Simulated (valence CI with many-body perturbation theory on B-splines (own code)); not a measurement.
**Fm86+: calculated level list**

Method: valence CI with perturbative core correlation (CI+MBPT): four valence electrons over a frozen Dirac-Fock core [Ne], radial functions for each j: 11 s, 11 p, 10 d, 8 f, 5 g, 2 h, with the one-electron correlation potential Σ1, the two-electron term Σ2, the three-electron term Σ3, Breit, model QED; selected CI, second order for the rest, scaled by the run's own slope (own B-spline code, finite nucleus).

No measured spectrum was set against this ion. As an estimate, large intervals hold to a few tenths of a per cent, small ones and those within an open d or f shell to about a per cent. Among the levels kept, up to 610 cm⁻¹ of a level comes from second order outside the variational space, and about a tenth of that is noise between levels of different J, which matters for small intervals.

Levels 91 to 135 of 165, with energies above the lowest level, (3s^2 3p1/2^2) J=0. "Leading %" is the weight of the configuration and term that name the level; weights of strongly mixed levels are sums over their largest components and can fall short, so below about 35 % the name and the second component can differ from the true leading terms, or belong to a minority configuration. In the jj column 3d3/2^4 stands for four electrons in 3d with j = 3/2. Lifetimes count E1, E2, E3, M1 and M2 decay at the calculated energies, and are blank where another channel may lead or the interval is too uncertain; long ones can be off by a factor of two.

| No. | Configuration | Term | J | E (× 10³ cm⁻¹) | Leading % | Lifetime | g | Leading jj |
| --- | --- | --- | --- | --- | --- | --- | --- | --- |
| 91 | 3p3 3d | 1P° | 1 | 36294 | 17 | 193 fs | 1.075 | 3p1/2^2 3p3/2 3d5/2 (57 %) |
| 92 | 3s 3p 3d2 | 3D° | 1 | 36300 | 44 | 228 fs | 1.049 | 3s 3p1/2 3d3/2 3d5/2 (86 %) |
| 93 | 3s 3p 3d2 | 3P° | 0 | 36337 | 49 | 322 fs |  | 3s 3p1/2 3d3/2 3d5/2 (98 %) |
| 94 | 3s 3p 3d2 | 5D° | 3 | 36470 | 19 | 19.7 fs | 1.194 | 3s 3p1/2 3d3/2 3d5/2 (82 %) |
| 95 | 3s 3p 3d2 | 3P° | 2 | 36474 | 22 | 23.6 fs | 1.306 | 3s 3p1/2 3d3/2 3d5/2 (100 %) |
| 96 | 3s 3p 3d2 | 3F° | 4 | 36549 | 31 | 15.6 fs | 1.204 | 3s 3p1/2 3d3/2 3d5/2 (84 %) |
| 97 | 3s 3p 3d2 | 3D° | 2 | 36680 | 21 | 14.3 fs | 1.166 | 3s 3p1/2 3d3/2 3d5/2 (84 %) |
| 98 | 3s 3p 3d2 | 3G° | 3 | 36686 | 24 | 16.5 fs | 1.027 | 3s 3p1/2 3d3/2 3d5/2 (84 %) |
| 99 | 3s2 3d2 | 3F | 4 | 36687 | 76 | 325 fs | 1.169 | 3s^2 3d5/2^2 (98 %) |
| 100 | 3s2 3d2 | 1D | 2 | 36812 | 47 | 294 fs | 1.182 | 3s^2 3d5/2^2 (98 %) |
| 101 | 3s 3p 3d2 | 1P° | 1 | 36823 | 13 | 12.8 fs | 1.095 | 3s 3p1/2 3d3/2 3d5/2 (73 %) |
| 102 | 3s2 3d2 | 1S | 0 | 37126 | 63 | 258 fs |  | 3s^2 3d5/2^2 (98 %) |
| 103 | 3p2 3d2 | 3F | 3 | 38590 | 34 | 641 fs | 1.058 | 3p1/2^2 3d3/2 3d5/2 (99 %) |
| 104 | 3s 3p 3d2 | 5D° | 4 | 38642 | 35 | 313 fs | 1.287 | 3s 3p1/2 3d5/2^2 (99 %) |
| 105 | 3p2 3d2 | 3P | 2 | 38723 | 23 | 606 fs | 1.147 | 3p1/2^2 3d3/2 3d5/2 (99 %) |
| 106 | 3p2 3d2 | 1G | 4 | 38762 | 27 | 599 fs | 1.031 | 3p1/2^2 3d3/2 3d5/2 (99 %) |
| 107 | 3p2 3d2 | 3P | 1 | 38797 | 38 | 575 fs | 1.483 | 3p1/2^2 3d3/2 3d5/2 (99 %) |
| 108 | 3s 3p 3d2 | 3D° | 2 | 38818 | 25 | 306 fs | 1.340 | 3s 3p1/2 3d5/2^2 (100 %) |
| 109 | 3s 3p 3d2 | 3G° | 5 | 38842 | 40 | 387 fs | 1.193 | 3s 3p1/2 3d5/2^2 (99 %) |
| 110 | 3s 3p 3d2 | 3D° | 3 | 39008 | 30 | 328 fs | 1.209 | 3s 3p1/2 3d5/2^2 (100 %) |
| 111 | 3s 3p 3d2 | 3G° | 4 | 39038 | 29 | 327 fs | 1.053 | 3s 3p1/2 3d5/2^2 (99 %) |
| 112 | 3s 3p 3d2 | 3D° | 3 | 39062 | 36 | 220 fs | 1.141 | 3s 3p1/2 3d5/2^2 (98 %) |
| 113 | 3s 3p 3d2 | 3F° | 2 | 39122 | 27 | 248 fs | 1.043 | 3s 3p1/2 3d5/2^2 (98 %) |
| 114 | 3s 3p 3d2 | 3P° | 1 | 39134 | 30 | 237 fs | 1.155 | 3s 3p1/2 3d5/2^2 (98 %) |
| 115 | 3s 3p 3d2 | 3P° | 0 | 39161 | 75 | 278 fs |  | 3s 3p1/2 3d5/2^2 (99 %) |
| 116 | 3s 3p 3d2 | 3P° | 1 | 39375 | 47 | 235 fs | 1.281 | 3s 3p1/2 3d5/2^2 (99 %) |
| 117 | 3s 3p3 | 3P° | 2 | 41189 | 50 | 26.0 fs | 1.456 | 3s 3p3/2^3 (99 %) |
| 118 | 3p2 3d2 | 3F | 4 | 41448 | 34 | 368 fs | 1.170 | 3p1/2^2 3d5/2^2 (99 %) |
| 119 | 3p2 3d2 | 3P | 2 | 41574 | 23 | 325 fs | 1.183 | 3p1/2^2 3d5/2^2 (99 %) |
| 120 | 3s 3p3 | 1P° | 1 | 41614 | 34 | 10.9 fs | 1.156 | 3s 3p3/2^3 (99 %) |
| 121 | 3p2 3d2 | 3P | 0 | 41886 | 62 | 276 fs |  | 3p1/2^2 3d5/2^2 (99 %) |
| 122 | 3p4 | 1D | 2 | 43517 | 21 | 25.7 fs | 1.281 | 3s 3p3/2^2 3d3/2 (68 %) |
| 123 | 3p4 | 3P | 1 | 43621 | 33 | 25.1 fs | 1.749 | 3s 3p3/2^2 3d3/2 (66 %) |
| 124 | 3s 3p2 3d | 3F | 3 | 43722 | 25 | 24.0 fs | 1.254 | 3s 3p3/2^2 3d3/2 (99 %) |
| 125 | 3p4 | 3P | 1 | 43755 | 46 | 11.0 fs | 1.424 | 3s 3p3/2^2 3d3/2 (54 %) |
| 126 | 3s 3p2 3d | 3F | 4 | 43781 | 43 | 24.3 fs | 1.192 | 3s 3p3/2^2 3d3/2 (99 %) |
| 127 | 3p4 | 1D | 2 | 43813 | 26 | 14.9 fs | 1.175 | 3s 3p3/2^2 3d3/2 (60 %) |
| 128 | 3s 3p2 3d | 3D | 1 | 44111 | 60 | 14.1 fs | 0.615 | 3s 3p3/2^2 3d3/2 (95 %) |
| 129 | 3s 3p2 3d | 3D | 2 | 44263 | 47 | 13.4 fs | 1.089 | 3s 3p3/2^2 3d3/2 (97 %) |
| 130 | 3s 3p2 3d | 3F | 3 | 44264 | 32 | 9.64 fs | 0.984 | 3s 3p3/2^2 3d3/2 (99 %) |
| 131 | 3s 3p2 3d | 3P | 0 | 44283 | 80 | 9.28 fs |  | 3s 3p3/2^2 3d3/2 (98 %) |
| 132 | 3s 3p2 3d | 3D | 1 | 44404 | 37 | 7.81 fs | 1.039 | 3s 3p3/2^2 3d3/2 (83 %) |
| 133 | 3s 3p2 3d | 3F | 2 | 44468 | 25 | 6.77 fs | 1.039 | 3s 3p3/2^2 3d3/2 (72 %) |
| 134 | 3p3 3d | 3F° | 2 | 45947 | 36 | 21.4 fs | 1.004 | 3p1/2 3p3/2^2 3d3/2 (79 %) |
| 135 | 3p3 3d | 5D° | 1 | 46013 | 39 | 18.1 fs | 1.014 | 3p1/2 3p3/2^2 3d3/2 (88 %) |

Where two levels of one J and parity lie close, their mixing, g and order are uncertain.

Run time: the calculation behind this took 1.8 min of wall time on one thread of Arm Neoverse V2. The host was shared, so the time is rough.
